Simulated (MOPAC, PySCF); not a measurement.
[Zr(CH3)4], neutral singlet in the gas phase. 

Z-matrix (Å, degrees):
```
Zr
C 1 2.2334
H 2 1.1103 1 111.52
H 2 1.1104 3 107.49 1 -122.41
H 2 1.1104 3 107.47 4 -115.41
C 1 2.2334 2 109.41 3 119.38
H 6 1.1104 1 111.46 2 119.52
H 6 1.1104 7 107.48 1 122.34
H 6 1.1104 7 107.47 8 115.40
C 1 2.2335 2 109.48 3 -0.58
H 10 1.1104 1 111.46 2 119.33
H 10 1.1104 11 107.47 1 -122.34
H 10 1.1104 11 107.47 12 -115.39
C 1 2.2335 2 109.48 3 -120.67
H 14 1.1104 1 111.45 2 120.39
H 14 1.1104 15 107.46 1 122.33
H 14 1.1104 15 107.45 16 115.37
```
Charge 0, multiplicity 1.

All levels are single points at this geometry (TPSS-D3(BJ)/def2-SVP); Pople sets use spherical d functions. Orbital energies aren't observables, and empty levels follow the basis.

TPSSh-D3(BJ)/def2-TZVP in PySCF gives HOMO (eV) = -6.72.

Estimate the HOMO (eV) from each of these levels: B3LYP-D3(BJ)/def2-TZVP in PySCF; PBE-D3(BJ)/def2-TZVP in PySCF; B3LYP/6-311+G** (LANL2DZ on Zr) in PySCF; B3LYP/6-31G* (LANL2DZ on Zr) in PySCF; PM6 in MOPAC.


```tsv
level	HOMO (eV)
B3LYP-D3(BJ)/def2-TZVP in PySCF	-7.19
PBE-D3(BJ)/def2-TZVP in PySCF	-6.11
B3LYP/6-311+G** (LANL2DZ on Zr) in PySCF	-7.28
B3LYP/6-31G* (LANL2DZ on Zr) in PySCF	-7.00
PM6 in MOPAC	-8.08
```
